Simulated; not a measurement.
Task: Cf73+, 25 electrons, occupied as [Ar] 3d7. Calculated with a radial shooting solver on a logarithmic mesh with Libxc functionals: scalar-relativistic Kohn-Sham, LDA (Slater exchange, VWN5 correlation), spin-polarised, spherical densities, finite nucleus; open shells are filled with parallel spins first (spin-orbit coupling, left out, can overturn this in heavy ions); Fermi nuclear charge, rms radius 5.84 fm (estimated from 0.836 A^(1/3) + 0.57 fm). Some entries of the table are withheld. Estimate them.

orbital  occ.  eigenvalue (hartree)  <1/r> (bohr^-1)  <r^2> (bohr^2)
1s up       1             -5178.580            137.9       0.0002181
1s down     1             -5178.557            137.9       0.0002181
2s up       1             -1152.434            32.68        0.003207
2s down     1             -1151.777            32.69        0.003205
2p up       3             -973.1073            26.30        0.002960
2p down     3             -972.5171            26.31        0.002957
3s up       1             -428.9209            12.38         0.01948
3s down     1             -428.0933            12.36         0.01950
3p up       3             -378.6689            10.61         0.02095
3p down     3             -377.8793            10.60         0.02098
3d up       5             -342.8332              (1)         0.01705
3d down     2             -341.8704              (2)         0.01709
4s up       0             -218.4283            6.226         0.07172
4s down     0             -218.1183            6.218         0.07188
4p up       0             -198.9706            5.551         0.07882
4p down     0             -198.6838            5.544         0.07901

Result: 
(1) 3d up <1/r> (bohr^-1): 9.771
(2) 3d down <1/r> (bohr^-1): 9.763

The calculation behind this needed 0.15 s of wall time on one thread (processor not recorded).
